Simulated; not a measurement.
Ionisation of neutral berkelium, [Rn] 5f9 7s2, to [Rn] 5f9 7s1 as the strength of local exchange is varied. Method: Dirac Kohn-Sham, Slater X-alpha exchange (alpha = 2/3 is LDA exchange), no correlation, spin-unpolarised, spherical densities, finite nucleus; open shells are shared between the two j in proportion to 2j + 1; Fermi nuclear charge, rms radius 5.82 fm (estimated from 0.836 A^(1/3) + 0.57 fm); computed with a radial shooting solver on a logarithmic mesh with Libxc functionals.

[
 {"alpha": "0.565", "E(Bk) (hartree)": "-32096.4277", "exchange (hartree)": "-424.6536", "IE (eV)": "5.416", "-e of the level emptied (eV)": "2.876 (7s1/2)", "<r> of it (bohr)": "4.153"},
 {"alpha": "0.667", "E(Bk) (hartree)": "-32173.1888", "exchange (hartree)": "-502.5971", "IE (eV)": "5.897", "-e of the level emptied (eV)": "3.298 (7s1/2)", "<r> of it (bohr)": "4.044"},
 {"alpha": "0.759", "E(Bk) (hartree)": "-32242.5919", "exchange (hartree)": "-573.2291", "IE (eV)": "6.359", "-e of the level emptied (eV)": "3.716 (7s1/2)", "<r> of it (bohr)": "3.947"},
 {"alpha": "1.007", "E(Bk) (hartree)": "-32430.4658", "exchange (hartree)": "-765.1836", "IE (eV)": "7.716", "-e of the level emptied (eV)": "4.975 (7s1/2)", "<r> of it (bohr)": "3.701"},
 {"alpha": "1.045", "E(Bk) (hartree)": "-32459.3540", "exchange (hartree)": "-794.7960", "IE (eV)": "7.937", "-e of the level emptied (eV)": "5.183 (7s1/2)", "<r> of it (bohr)": "3.666"}
]

NIST Atomic Spectra Database: 6.198 eV (measured). The Delta-SCF value meets it near alpha = 0.73. Spin polarisation and multiplet splitting are left out, so open shells lie too high by an amount that depends on their filling. Sharing an open shell by 2j + 1 raises it above the true ground level by a part of the spin-orbit splitting, which enters the differences from NIST.

Beside tabulated values, note that spin-unpolarised runs miss the spin-polarisation part of the exchange energy of open shells.

Run times: 10 timed runs behind this took 0.2 to 0.55 s of wall time each (median 0.21 s), on one thread (processor not recorded).
